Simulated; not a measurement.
Species: Po XLIX. Configuration: [Kr] (the NIST ground configuration).

All-electron calculation, scalar-relativistic Kohn-Sham, PBE, spin-polarised, spherical densities, finite nucleus; Fermi nuclear charge, rms radius 5.5628 fm. Program: a radial shooting solver on a logarithmic mesh with Libxc functionals.

Energy parts (eV):
part                       energy
total                  -559379.54
kinetic                 642253.00
electron-nucleus      -1303671.99
Hartree                 110309.81
exchange-correlation     -8270.36

Orbitals (lengths in bohr, moments of r in powers of bohr; <r^-3> diverges for s and p1/2; r(max) is where P^2 peaks):
orbital  occ.  eigenvalue (eV)  <r^-3>    r(max)      <r^2>       <r^4>
1s          2        -95676.94       -  0.009481  0.0003357   3.137e-07
2s          2        -19287.53       -   0.05524   0.005065  0.00004457
2p          6        -16822.79   32620   0.04621   0.004347  0.00003751
3s          2        -6452.873       -    0.1548    0.03171    0.001500
3p          6        -5746.359    7906    0.1551    0.03274    0.001656
3d         10        -5069.450   948.9    0.1260    0.02680    0.001229
4s          2        -3027.155       -    0.3293     0.1256     0.02186
4p          6        -2764.575    2635    0.3416     0.1356     0.02578

The highest occupied level is 4p at -2764.6 eV. Summed over all electrons, <r^2> = 1.629 bohr^2, which gives a Langevin (diamagnetic) susceptibility term of -1.29 x 10^-6 cm^3/mol. For comparison, the ionisation energy in NIST's Atomic Spectra Database is 2740 eV (theoretical). In exact Kohn-Sham theory the highest level is minus the ionisation energy; the functional's error, spin-orbit coupling or QED terms that a run lacks, the filling of open shells and the uncertainty of a tabulated value can all part the two. The electron density at the nucleus is 3.492e+06 e/bohr^3 (large components only).

Beside tabulated values, note that scalar-relativistic runs lack spin-orbit coupling.

Cost: the calculation behind this took 0.18 s of wall time on one thread (processor not recorded).
